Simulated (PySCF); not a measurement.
MoO3, charge -1, doublet, geometry from GFN2-xTB (such geometries of metal compounds can be far from the true shape) (the multiplicity is a formal guess) (core potentials on Mo).

Here is a job for PySCF.
```python
from pyscf import gto, scf, dft, solvent

mol = gto.Mole()
mol.atom = '''
    Mo    0.000000   -0.000000   -0.000000
    O    -1.132361   -1.214115   -0.079916
    O    -0.139040    1.332202   -0.984179
    O     1.271401   -0.118087    1.064095
'''
mol.basis = 'def2-svp'
mol.ecp = {'Mo': 'def2-svp'}
mol.charge = -1
mol.spin = 1
mol.verbose = 4
mol.build()

mf = dft.UKS(mol)
mf.xc = 'pbe0'
mf = mf.PCM()
mf.with_solvent.method = 'IEF-PCM'
mf.with_solvent.eps = 19.264
mf.kernel()
```

Question: Estimate the HOMO energy that PBE0/def2-SVP, IEF-PCM(2-propanol) run with PySCF returns for this input.

Answer: -5.25 eV

Question: Give the total energy at the level PBE0/def2-SVP, IEF-PCM(2-propanol).

Answer: -293.6695 Eh

Question: What Mulliken (on the basis functions themselves) charges in atom order does PBE0/def2-SVP, IEF-PCM(2-propanol) give?

Answer: Mo1 0.63, O2 -0.54, O3 -0.54, O4 -0.54

Question: Predict the nuclear repulsion energy from PBE0/def2-SVP, IEF-PCM(2-propanol).

Answer: 142.2647 Eh

Question: Estimate the <S^2> that PBE0/def2-SVP, IEF-PCM(2-propanol) returns for this input.

Answer: 0.758

Question: What is the computed number of basis functions (PBE0/def2-SVP, IEF-PCM(2-propanol))?

Answer: 73

These values belong to the state on which the SCF converged, which isn't shown to be the lowest.
